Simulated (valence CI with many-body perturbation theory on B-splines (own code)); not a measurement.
Db⁶⁶⁺: magnetic and hyperfine properties of the levels

Computed by relativistic CI+MBPT: three valence electrons over a frozen Dirac-Fock core [Kr], radial functions for each j: 7 s, 7 p, 8 d, 6 f, 4 g, 1 h, with the one-electron correlation potential Σ1 (screened to all orders), the two-electron term Σ2, the three-electron term Σ3, Breit, model QED; selected single and double excitations, second order for the rest, scaled by the run's own slope (own B-spline code, finite nucleus).

No measured spectrum was set against this ion. As an estimate, large intervals hold to a few tenths of a per cent, small ones and those within an open d or f shell to about a per cent. Excitations out of the core, of the other parity, are not computed and may begin above about 226 eV (a cautious bound); beyond it only levels of the ground parity were kept, without lifetimes.

A/g_I is the dipole constant over the nuclear g factor μ/I (μ in nuclear magnetons, uniformly magnetised nucleus), B/Q the quadrupole constant per barn. Both hold the static response of the core; the bare values leave it out. Large factors of s and p1/2 electrons are usually good to 5 to 10 %; those of open d and f shells near neutrality can be off by tens of per cent, and small factors of p3/2, d and f electrons come from cancelling terms and can be off by a factor of two or in sign, in half-filled shells by more. B is blank for J = 1/2, where it vanishes, and for nearly pure S terms. Energies count from the lowest level.

Levels are named by their leading jj configuration (3d3/2^4 stands for four electrons in 3d with j = 3/2), which in mixed levels can hold well under half, so a name can repeat and another be missing. Letters in brackets count levels of one name in rising energy.

```
                    Level  E (cm⁻¹)      g  A/g_I (MHz)  A/g_I bare  B/Q (MHz/b)  B/Q bare
          (4d3/2^3) J=3/2         0  0.761       120000      118000       -93800    -91100
(4d3/2^2 4d5/2) J=5/2 [a]    888740  1.060        65200       65800       -51900    -50700
    (4d3/2^2 4d5/2) J=3/2    916080  1.146        51100       52600       -10200     -9810
    (4d3/2^2 4d5/2) J=9/2    941730  1.018        75500       75800        93200     89300
    (4d3/2^2 4d5/2) J=7/2    945400  1.026        73100       73500        40000     38300
    (4d3/2^2 4d5/2) J=1/2    945600  1.761       -64600      -57800                       
(4d3/2^2 4d5/2) J=5/2 [b]   1072100  1.192        43100       45000       153000    148000
(4d3/2 4d5/2^2) J=7/2 [a]   1821700  1.141        49000       50300       -22000    -21500
    (4d3/2 4d5/2^2) J=9/2   1850600  1.125        54300       55500        16900     15600
(4d3/2 4d5/2^2) J=3/2 [a]   1872000  1.087        63300       64200       -81200    -78300
(4d3/2 4d5/2^2) J=5/2 [a]   1888400  1.339         9430       12400        86800     83700
    (4d3/2 4d5/2^2) J=1/2   1888400  1.555       -35500      -30800                       
   (4d3/2 4d5/2^2) J=11/2   1898600  1.080        62400       63200       173000    168000
(4d3/2 4d5/2^2) J=7/2 [b]   1941200  1.070        65600       66300        37300     36500
(4d3/2 4d5/2^2) J=5/2 [b]   1945000  1.064        68200       69000       -30500    -29400
(4d3/2 4d5/2^2) J=3/2 [b]   2049800  0.841       111000      110000       119000    115000
          (4d5/2^3) J=9/2   2784500  1.177        41700       43200         4490      4360
          (4d5/2^3) J=3/2   2850800  1.175        41900       43500         1430      1350
          (4d5/2^3) J=5/2   2901200  1.178        41700       43300         4090      3960
```

Timing: the calculation behind this took 28 s (wall time) on one thread of Intel Xeon at 2.3 GHz. The host was shared, so the time is rough.
